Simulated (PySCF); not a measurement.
C$_{2}$H$_{3}$ClGeO$_{2}$ (SMILES O=[C]1O[CH2][Ge@H]1[Cl]), singlet, at the geometry of the source list; HF/6-31G (PySCF).

This input is right and runs as meant.

Here is a job for PySCF.
```python
from pyscf import gto, scf

mol = gto.Mole()
mol.atom = '''
O 
C  1 1.259489
O  2 1.387474 1 137.913963
C  3 1.413751 2 93.971926 1 -136.372066
Ge 2 1.901013 1 134.047427 3 179.999541
Cl 5 2.129296 2 114.967808 1 -103.227929
H  4 1.095478 3 117.111076 2 70.238829
H  4 1.119316 7 112.279388 3 -131.442486
H  5 1.539558 2 116.249972 1 40.588048
'''
mol.basis = '6-31g'
mol.verbose = 4
mol.build()

mf = scf.RHF(mol)
mf.kernel()
```

It converges to -2761.50480 Eh.

Edit:
```diff
 mf = scf.RHF(mol)
-mf.kernel()
+mf.kernel
+print('E =', mf.e_tot)
```

Question: What happens when this is run?

Answer: mf.kernel was named but not called. No SCF is run; the script ends without an error and prints an energy of 0.

Edit:
```diff
 mol.basis = '6-31g'
+mol.charge = 1
 mol.build()
```

Question: Predict the outcome of the edited job.

Answer: The charge was typed as 1. The program stops before any SCF cycle: `RuntimeError: Electron number 79 and spin 0 are not consistent`.

Edit:
```diff
 mol.basis = '6-31g'
+mol.spin = 1
 mol.build()
```

Question: What happens when this is run?

Answer: spin was given the multiplicity 2S+1, but PySCF reads 2S. The program stops before any SCF cycle: `RuntimeError: Electron number 80 and spin 1 are not consistent`.
